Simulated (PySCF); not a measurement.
# Substituent effects on chemical shifts

Parent skeleton `[CH3:1][O:2][SiH2:3][CH:4]=[CH:5][SiH2:6][Cl:7]`; one hydrogen on atom 5 is replaced by X. Hydrogens on one atom are averaged.

PySCF calculation with shielding tensors at PBE0/pcSseg-1 (GIAO) and coordinates at the GFN2-xTB level; one conformer, no relativistic terms, one averaged value for each set of equivalent atoms, isolated molecule.

Chemical shifts δ = σref − σ; $^{13}$C, $^{29}$Si, $^{1}$H against TMS; $^{17}$O against H2O; $^{35}$Cl vs HCl, all at this level.

Parent (X = H): C1 51.3, O2 -4.7, Si3 -25.1, C4 152.0, C5 162.6, Si6 -37.4, Cl7 -23.6, H(C1) 3.76, H(Si3) 5.18 ppm. Effects are Δδ = δ(X) − δ(H), positive for deshielding.

Problem. Order these by the shift of C4, most shielded first.
A. X = propynyl
B. X = Cl
C. X = COCH3
D. X = CH3
E. X = C2H5
F. X = CH2Cl

Solution. D (-7.7 ppm), E (-5.9 ppm), B (+1.8 ppm), F (+5.8 ppm), A (+8.5 ppm), C (+43.2 ppm).

Problem. Order these by the shift of Cl7, most shielded first.
A. X = CHCl2
B. X = vinyl
C. X = ethynyl
D. X = COCH3
E. X = propynyl
F. X = CH3

Solution. A (-45.9 ppm), E (-38.2 ppm), F (-31.0 ppm), B (-25.6 ppm), D (-13.8 ppm), C (+11.3 ppm).

Problem. Order these by the shift of O2, most shielded first.
A. X = CHCl2
B. X = propynyl
C. X = COCH3
D. X = ethynyl
E. X = CH2Cl

Solution. E (-2.7 ppm), B (-0.2 ppm), D (+3.9 ppm), A (+14.7 ppm), C (+32.1 ppm).

Unscaled 17O shifts of doubly bonded oxygen tend to come out too high, by tens of ppm or more. Experimental scales use liquid or dissolved standards, which lie at an offset from isolated H2O (liquid H2O: subtract about 36 ppm).

Run times: 10 timed runs behind this (PBE0/pcSseg-1 NMR shielding; inputs of 16 to 22 atoms) took 56 s to 2.2 min of wall time each (median 84 s), on one thread of various Arm Neoverse and Intel Xeon processors. The hosts were shared, so the times are rough.
